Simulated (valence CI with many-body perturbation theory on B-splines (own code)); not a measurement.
# Tl49+: what the settings do

Computed by configuration interaction combined with many-body perturbation theory (CI+MBPT): four valence electrons over a frozen Dirac-Fock core [Ar] 3d10, radial functions for each j: 6 s, 6 p, 5 d, 3 f, 1 g, with the one-electron correlation potential Σ1, the two-electron term Σ2, the three-electron term Σ3, Breit, model QED; selected CI, second order for the rest, scaled by the run's own slope (own B-spline code, finite nucleus).

The last digits are not significant, and no measured levels were compared; by estimate large intervals hold to a few tenths of a per cent, small ones and those within an open d or f shell to about a per cent.

The reference run has the lowest level (4s^2 4p1/2^2) J=0 and an ionisation energy of 2856.21 eV. Its largest variational space holds 9998 state functions.

Levels are named by their leading jj configuration (3d3/2^4 stands for four electrons in 3d with j = 3/2), which in mixed levels can hold well under half, so a name can repeat and another be missing. Letters in brackets count levels of one name in rising energy.

Changed runs:
A. box radius (bohr) 2.2922 → 2.19; highest l with Σ1, explicit Σ2 and valence Breit (higher l get mean screening factors) 3 → 2
B. scale of Σ1 1 → 0; scale of Σ2 1 → 0; three-electron term on → off
C. correlating orbitals by l 3 3 3 2 1 → 4 4 3 0 0; shift of the energy in Σ1 (hartree) 0 → 31.211
D. correlating orbitals by l 3 3 3 2 1 → 2 2 1 1 0; natural orbitals for correlation on → off (bad on purpose)

Excitation energies of the reference run in cm⁻¹, and shifts in cm⁻¹:

```
                     Level  Reference        A      B      C      D
    (4s^2 4p1/2 4p3/2) J=1    1218980      -40  -4831   +160   -418
    (4s^2 4p1/2 4p3/2) J=2    1258490      -23  -4238   +614    +44
    (4s 4p1/2^2 4p3/2) J=2    2143840      -39  -4442    -80   -480
    (4s 4p1/2^2 4p3/2) J=1    2278620     -4.1   +681   +512   +174
        (4s^2 4p3/2^2) J=2    2507550      -44  -8744   +890   -227
        (4s^2 4p3/2^2) J=0    2592550      +22  -7389  +1416   +423
    (4s^2 4p1/2 4d3/2) J=2    2654680     +170  -1419  +1410   +138
    (4s^2 4p1/2 4d3/2) J=1    2826440     +231  +7808  +2504  +1371
    (4s^2 4p1/2 4d5/2) J=2    2999840     +156  +1217  +1950   +191
    (4s^2 4p1/2 4d5/2) J=3    3009810     +193   +587  +2514   +736
(4s 4p1/2 4p3/2^2) J=2 [a]    3339270      -53  -8239   +388   -649
    (4s 4p1/2 4p3/2^2) J=3    3416140      -47  -7426   +771   -222
    Ionisation energy (eV)    2856.21  -0.0092  -2.11  +0.49  -0.22
```

Time and hardware: 5 timed runs behind this took 19 to 24 s of wall time each (median 21 s), on one thread of Arm Neoverse V2. The hosts were shared, so the times are rough.
